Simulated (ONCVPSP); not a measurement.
# hafnium: ONCV pseudisation with PW91, scalar-relativistic reference atom.

* Element: hafnium (Hf)
* Generator: ONCVPSP 4.0.1
* Type: optimised norm-conserving Vanderbilt (ONCV)
* Functional: PW91
* Relativity: scalar-relativistic
* Frozen core: [Xe] 4f14
* Valence charge: 4
* Reference configuration: 5d2 6s1.5 (charge +0.5)
* Partial waves: 6s: rc 2.75 bohr, ncon 4, nbas 8, qcut 2 1/bohr, 2 projectors, debl 3.8 Ha; p scattering state at 0.24 Ha: rc 2.95 bohr, ncon 5, nbas 8, qcut 3 1/bohr, 2 projectors, debl 2.6 Ha; 5d: rc 3.25 bohr, ncon 4, nbas 8, qcut 5 1/bohr, 1 projector
* Local potential: polynomial inside 2.25 bohr (lpopt 5, dvloc0 -1 Ha)
* Core correction: none

In the p channel the program set the typed energies aside and used 0.050, 2.650 Ha.

All-electron outer shells of the reference configuration (PW91, scalar-relativistic, ld1.x):

| shell | level (eV) | outermost node (bohr) | outermost maximum (bohr) |
| --- | --- | --- | --- |
| 4f | -20.19 | – | 0.45 |
| 6s | -8.00 | 1.36 | 2.85 |
| 5d | -5.87 | 0.67 | 1.69 |

(1) Estimate the cutoffs (Ha) at which the residual kinetic energy of the hardest occupied pseudo-wave falls to 1 and 0.1 mHa per electron.

(2) Does the potential have ghost states?

(3) Tests: 5d2 6s2; 5d2 6s1; 5d2 6s0; 5d2.5 6s1.5. Which has the largest error in its energy relative to the reference configuration, and how large is it?

## Answers

(1) 8.2 Ha and 19 Ha. The cutoffs count occupied waves only; projector 2 of the p channel, the hardest unoccupied one, needs 29 Ha at the loose tolerance.

(2) No bound ghost flagged; GHOST(+) flagged for s at 43.5 eV, p at 65.7 eV.

(3) 5d2 6s0, with +83 meV (all-electron minus pseudo) on +18.97 eV.

Cost: the ONCVPSP run behind this needed 5.8 s (wall time) on one thread (processor not recorded).
